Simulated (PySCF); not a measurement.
Geometries of 5 isomers of C3H7NOSi, from PBE0-D3(BJ)/def2-SVP geometry optimisation, gas phase (PySCF 2.14.0). One conformer each, no zero-point energy, no frequencies.

Question: Which isomer lies lowest at this level?
A.
```xyz
13
angstrom
O     -2.597    0.430    1.442
C     -1.440    0.350    1.142
C     -0.915    0.370   -0.279
C     -0.195   -0.925   -0.584
N      1.019   -1.197   -0.376
Si     2.363   -0.277    0.256
H     -0.640    0.241    1.922
H     -1.766    0.524   -0.958
H     -0.212    1.216   -0.360
H     -0.851   -1.720   -0.991
H      2.785   -0.938    1.524
H      2.082    1.171    0.549
H      3.463   -0.353   -0.745
```
B.
```xyz
13
angstrom
C      2.178   -0.277    0.180
O      0.862   -0.460   -0.276
Si    -0.507   -0.176    0.605
C     -1.982   -0.388   -0.491
C     -0.433    1.597    1.203
N     -0.364    2.699    1.561
H      2.368    0.772    0.468
H      2.869   -0.540   -0.634
H      2.406   -0.922    1.047
H     -0.546   -1.007    1.843
H     -2.020   -1.416   -0.883
H     -2.911   -0.190    0.064
H     -1.925    0.308   -1.340
```
C.
```xyz
13
angstrom
C      2.100    0.511    0.745
C      1.138   -0.421    0.710
Si     0.035   -0.724   -0.774
C     -1.715    0.057   -0.513
N     -1.856    0.932    0.514
O     -2.616   -0.230   -1.278
H      2.331    1.133   -0.127
H      2.708    0.690    1.639
H      0.965   -1.014    1.619
H      0.633   -0.075   -1.978
H     -0.172   -2.180   -1.013
H     -1.080    1.160    1.121
H     -2.753    1.384    0.659
```
D.
```xyz
13
angstrom
O     -0.159   -2.589    0.009
C     -0.043   -1.392    0.090
C     -1.211   -0.417    0.168
C     -0.765    0.953   -0.340
N      0.629    1.137    0.045
Si     1.570   -0.313    0.141
H     -1.467   -0.350    1.242
H     -2.086   -0.826   -0.357
H     -1.392    1.749    0.095
H     -0.910    1.003   -1.438
H      0.989    2.077   -0.052
H      2.368   -0.440    1.398
H      2.481   -0.613   -1.010
```
E.
```xyz
13
angstrom
C      2.532   -0.261   -0.146
O      1.248    0.300   -0.132
Si    -0.180   -0.544   -0.133
C     -1.498    0.815   -0.136
C     -2.840    0.275   -0.120
N     -3.899   -0.194   -0.108
H      3.272    0.553   -0.151
H      2.719   -0.886    0.746
H      2.702   -0.883   -1.043
H     -0.323   -1.391    1.088
H     -0.317   -1.393   -1.354
H     -1.338    1.457    0.745
H     -1.354    1.442   -1.030
```

Answer: B. That is `CO[Si@H](C)C#N`, 12.1 kcal/mol below the next.

```tsv
SMILES	atoms numbered as above	E (Eh)	relative (kcal/mol)	relative (kJ/mol)	dipole (D)
CO[Si@H](C)C#N	[CH3:1][O:2][Si@H:3]([CH3:4])[C:5]#[N:6]	-537.35091	0.0	0.0	3.13
CO[SiH2]CC#N	[CH3:1][O:2][SiH2:3][CH2:4][C:5]#[N:6]	-537.33162	12.1	50.7	4.51
O=C1CCN[SiH2]1	[O:1]=[C:2]1[CH2:3][CH2:4][NH:5][SiH2:6]1	-537.32808	14.3	59.9	3.41
C=C[SiH2]C(N)=O	[CH2:1]=[CH:2][SiH2:3][C:4]([NH2:5])=[O:6]	-537.31188	24.5	102.5	4.22
O=CC/C=N\[SiH3]	[O:1]=[CH:2][CH2:3]/[CH:4]=[N:5]\[SiH3:6]	-537.29114	37.5	156.9	1.55
```

As drawn, the lowest has a C≡N group, an Si–O bond and an Si–C bond, which the highest lacks; the highest has a C=O bond and a C=N bond, which the lowest lacks.

Timing: 5 timed runs behind this (PBE0-D3(BJ)/def2-SVP geometry optimisation; inputs of 13 atoms) took 40 s to 2.9 min of wall time each (median 67 s), on one thread of various Arm Neoverse and Intel Xeon processors (where recorded). Some hosts were shared with other jobs.
